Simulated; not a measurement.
`BB(C)[SiH2]F` + H₂ → `BBC` + `F[SiH3]`  (hydrogenolysis of a B–Si bond)

Computed with an electronic-structure code on PBE0-D4/def2-TZVP structures; ΔE is electronic, products minus reactants. CCSD(T)/CBS is the MP2 limit (def2-TZVPP, def2-QZVPP) plus CCSD(T) − MP2 in def2-TZVPP, frozen cores. This one scheme is used for every species. DFT in def2-TZVPP. One conformer a species, not always the lowest.

Task: Is it downhill or uphill in electronic energy at CCSD(T)/CBS, and by how much? (Estimate.)

Result: Computed: Downhill: ΔE = -0.28 eV.

Task: What do these levels give: PBE0-D4, ωB97X-V, MP2/def2-TZVPP, CCSD/def2-TZVPP, CCSD(T)/def2-TZVPP, CCSD/CBS(def2)? (Estimate.)

Result: The calculation gave: PBE0-D4 -0.18, ωB97X-V -0.29, MP2/def2-TZVPP -0.31, CCSD/def2-TZVPP -0.37, CCSD(T)/def2-TZVPP -0.30, CCSD/CBS(def2) -0.35 eV.

Largest T1 diagnostic among the species: 0.013.

The D4 term adds +0.12 eV with B3LYP and +0.07 eV with PBE0; it sums over pairs of atoms, weighted by their polarisabilities, and B3LYP, whose exchange is more repulsive, gets the larger term. From PBE to PBE0 (25 % exact exchange), in def2-TZVPP and without D4, ΔE moves by −0.10 eV.

B3LYP here is the variant with VWN-RPA as its local correlation; programs differ in this.

Wall times of runs on species here (2 to 12 atoms): PBE0-D4/def2-TZVPP single point (4 runs), 0.05 to 2.7 s each; MP2/def2-QZVPP single point (2 runs), 12 to 21 s each. They ran on 2 to 4 threads of Arm Neoverse V1 (where recorded). Some hosts were shared, so the times are rough. The program was a development build.
